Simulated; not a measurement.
Reactions of BH7Si3 (`[SiH3][SiH]1B[SiH2]1`).

Calculated with an electronic-structure code (gas phase, PBE0-D4/def2-TZVP geometries, no zero-point term in ΔE). CBS: MP2 limit from def2 TZ/QZ plus the TZ coupled-cluster correction, frozen cores. Functionals use def2-TZVPP. Elements past krypton have def2 core potentials. For Br, Sn, Te outer-core shells are correlated without core-valence functions, which leaves a few kJ/mol of doubt a bond. Scalar relativity is left out up to krypton. Each species was taken in one conformer, which may not be the lowest.

| reaction | PBE0-D4 (kJ/mol) | CCSD(T)/CBS(def2) (kJ/mol) |
| --- | --- | --- |
| `[SiH3][SiH]1B[SiH2]1` + `C[SiH2][NH][SnH3]` → `C[SiH2][SiH]1B[SiH2]1` + `[SiH3][NH][SnH3]` | 6 | 7 |
| `[SiH3][SiH]1B[SiH2]1` + `C[Si](N)(N)[SiH3]` → `N[Si](N)([SiH3])[SiH3]` + `C[SiH]1B[SiH2]1` | 25 | 28 |
| `[SiH3][SiH]1B[SiH2]1` + `C=C(Br)OC` → `C[SiH2][SiH]1B[SiH2]1` + `C=C(O)Br` | -82 | -80 |
| `[SiH3][SiH]1B[SiH2]1` + `CO[SiH](C)O` → `CO[SiH](O)[SiH3]` + `C[SiH]1B[SiH2]1` | 34 | 36 |
| `[SiH3][SiH]1B[SiH2]1` + `C[Si]1(Cl)CN1` → `[SiH3][Si]1(Cl)CN1` + `C[SiH]1B[SiH2]1` | 19 | 20 |
| `[SiH3][SiH]1B[SiH2]1` + `C[SiH2][TeH]` → `C[SiH]1B[SiH2]1` + `[SiH3][SiH2][TeH]` | 15 | 16 |

Largest T1 diagnostic: 0.016, for `[SiH3][SiH]1B[SiH2]1`.

Wall-clock times of runs on species here: PBE0-D4/def2-TZVP vibrational analysis (8 runs), 89 s to 4.1 min each. They ran on 2 to 4 threads of various AMD EPYC and Arm Neoverse processors (where recorded). Some shared hosts; development build.
